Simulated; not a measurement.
C4H11As, triplet, at the geometry of the source list (a higher spin typed on purpose: for a closed-shell molecule this is an excited state); HF/6-31G.

This input is right and runs as meant.

Input for the program:
Input:
```yaml
crystal:
  periodic: [false, false, false]
  atoms:
    - {symbol: C, position_ang: [-0.08740000, 1.16880000, 0.76160000]}
    - {symbol: C, position_ang: [0.00820000, -0.09490000, -0.08360000]}
    - {symbol: C, position_ang: [-0.10500000, -1.32450000, 0.81330000]}
    - {symbol: C, position_ang: [-1.10940000, -0.10710000, -1.12230000]}
    - {symbol: As, position_ang: [1.77300000, -0.19690000, -1.06620000]}
    - {symbol: H, position_ang: [-1.03760000, 1.20090000, 1.29690000]}
    - {symbol: H, position_ang: [-0.02260000, 2.05890000, 0.13380000]}
    - {symbol: H, position_ang: [0.71770000, 1.20280000, 1.49660000]}
    - {symbol: H, position_ang: [-0.02570000, -2.24060000, 0.22260000]}
    - {symbol: H, position_ang: [-1.05540000, -1.33510000, 1.34390000]}
    - {symbol: H, position_ang: [0.69840000, -1.32720000, 1.55240000]}
    - {symbol: H, position_ang: [-1.06060000, -1.01630000, -1.72710000]}
    - {symbol: H, position_ang: [-1.01950000, 0.75420000, -1.78950000]}
    - {symbol: H, position_ang: [-2.08880000, -0.06700000, -0.64170000]}
    - {symbol: H, position_ang: [1.81890000, 1.27520000, -1.36110000]}
    - {symbol: H, position_ang: [2.59580000, 0.04890000, 0.17040000]}
basis:
  gaussian:
    orbitals: 6-31G
hamiltonian:
  xc: hf
magnetization: {spin_polarized: true, initial_magnetization: 2}
```

It converges to -2391.44633 Eh.

Edit:
```diff
 magnetization: {spin_polarized: true, initial_magnetization: 2}
+scf:
+  occupations: {method: fixed}
```

**Question.** What happens when this is run?

**Answer.** A plane-wave key was typed in a Gaussian-basis run. The program stops before any SCF cycle: `Error: invalid value for 'basis.gaussian': such a run doesn't read scf.occupations; remove what it names`.

Edit:
```diff
   xc: hf
+total_charge: 1
 magnetization: {spin_polarized: true, initial_magnetization: 2}
```

**Question.** Predict the outcome of the edited job.

**Answer.** The charge was typed as 1. The program stops before any SCF cycle: `Error: a molecule whose nuclei and cores have a total charge of 68 cannot have a net charge of 1 together with 2 unpaired electrons`.

Edit:
```diff
-    - {symbol: H, position_ang: [-1.05540000, -1.33510000, 1.34390000]}
+    - {symbol: H, position_ang: [-0.39012000, -1.32768000, 0.97248000]}
```

**Question.** What does the program do after this edit?

**Answer.** Two atoms were placed far too close. The run ends without an error, but with the wrong result: -2388.50804 Eh against -2391.44633 Eh for the correct input (2.94 Eh).

Edit:
Input:
```diff
   gaussian:
-    orbitals: 6-31G
+  orbitals: 6-31G
 hamiltonian:
```

**Question.** Predict the outcome of the edited job.

**Answer.** The block under gaussian lost its indent. The program stops before any SCF cycle: `Error: YAML parse error: error: line 21 column 11: 'gaussian:' is empty; name the basis at 'orbitals', or remove the key`.
